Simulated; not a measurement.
Consider the redistribution: `BN([SiH3])[SiH3]` + `C[SiH](C)CO` → `B[SiH](C)CO` + `CN([SiH3])[SiH3]`.

Isolated molecules relaxed with PBE0-D4/def2-TZVP; ΔE leaves out vibrations. CBS: MP2 limit from def2 TZ/QZ plus the TZ coupled-cluster correction, frozen cores. Functionals use def2-TZVPP. Each species was taken in one conformer, which may not be the lowest.

`BN([SiH3])[SiH3]`:

```xyz
12

B     0.201   -0.924   -1.373
N     0.052   -0.158   -0.200
Si    1.043   -0.416    1.221
Si   -1.183    1.090   -0.207
H     1.025   -1.791   -1.434
H    -0.512   -0.694   -2.313
H     0.179   -0.753    2.383
H     1.986   -1.524    0.945
H     1.789    0.827    1.548
H    -2.523    0.495   -0.429
H    -0.904    2.092   -1.264
H    -1.153    1.756    1.123
```

`C[SiH](C)CO`:

Z-matrix (Å, degrees):
```
C
Si 1 1.876
H 1 1.094 2 111.7
H 1 1.093 2 110.7 3 -119.1
H 1 1.094 2 111.3 3 121.2
C 2 1.873 1 111.0 3 177.8
C 2 1.894 1 108.9 3 -61.3
H 2 1.491 1 108.7 3 57.1
H 6 1.093 2 111.2 1 179.5
H 6 1.093 2 111.0 1 -60.6
H 6 1.093 2 111.1 1 59.3
O 7 1.425 2 113.5 1 53.1
H 7 1.094 2 109.5 1 171.4
H 7 1.101 2 110.3 1 -72.4
H 12 0.960 7 108.3 2 -57.1
```

`B[SiH](C)CO`:

Cartesian coordinates in Å:
```
B 0.756 -0.195 -1.831
Si 0.666 -0.035 0.175
C -0.094 -1.614 0.860
C -0.415 1.446 0.666
O -1.686 1.380 0.024
H 0.014 0.391 -2.571
H 1.547 -0.922 -2.358
H 2.043 0.146 0.735
H 0.448 -2.502 0.530
H -0.080 -1.591 1.952
H -1.134 -1.701 0.537
H -0.616 1.427 1.741
H 0.087 2.403 0.464
H -1.538 1.368 -0.926
```

`CN([SiH3])[SiH3]`:

Cartesian coordinates in Å:
```
C 0.929 -0.252 1.157
N 0.007 0.055 0.065
Si -1.585 -0.597 0.184
Si 0.672 0.851 -1.314
H 1.689 0.530 1.255
H 0.397 -0.301 2.113
H 1.446 -1.207 1.011
H -2.393 -0.080 -0.948
H -2.191 -0.193 1.484
H -1.592 -2.088 0.146
H 1.372 2.093 -0.881
H -0.432 1.177 -2.249
H 1.680 0.011 -2.023
```

Problem. Is it downhill or uphill in electronic energy at CCSD(T)/CBS, and by how much? (An estimate is asked.)

Solution. The program gave: Uphill: ΔE = +235.6 kJ/mol.

Problem. What do these levels give: PBE-D4, r2SCAN-D4, r2SCAN, PBE0, CCSD/def2-TZVPP, MP2/CBS(def2)? (Best estimate.)

Solution. The calculation gave: PBE-D4 225.6, r2SCAN-D4 235.7, r2SCAN 235.8, PBE0 228.9, CCSD/def2-TZVPP 233.1, MP2/CBS(def2) 245.2 kJ/mol.

Largest T1 diagnostic among the species: 0.013.

From PBE to PBE0 (25 % exact exchange), in def2-TZVPP and without D4, ΔE moves by +3.0 kJ/mol. In def2-TZVPP, CCSD(T) changes the Hartree–Fock value by +3.8 kJ/mol (the triples alone add +1.3 kJ/mol) and MP2 changes it by +13.3 kJ/mol.

Wall-clock times of runs on species here (12 to 15 atoms): PBE-D4/def2-TZVPP single point (4 runs), 2.2 to 3.8 s each; PBE0-D4/def2-TZVPP single point (4 runs), 2.5 to 4.5 s each; r2SCAN-D4/def2-TZVPP single point (4 runs), 3.6 to 8 s each; PBE0-D4/def2-TZVP relaxation (4 runs), 27 to 64 s each; PBE0-D4/def2-TZVP vibrational analysis (3 runs), 2.5 to 3.5 min each; CCSD(T)/def2-TZVPP single point (4 runs), 1.7 to 18 min each. They ran on 4 threads of various AMD EPYC, Arm Neoverse and Intel Xeon processors. The hosts were shared, and the program was a development build.
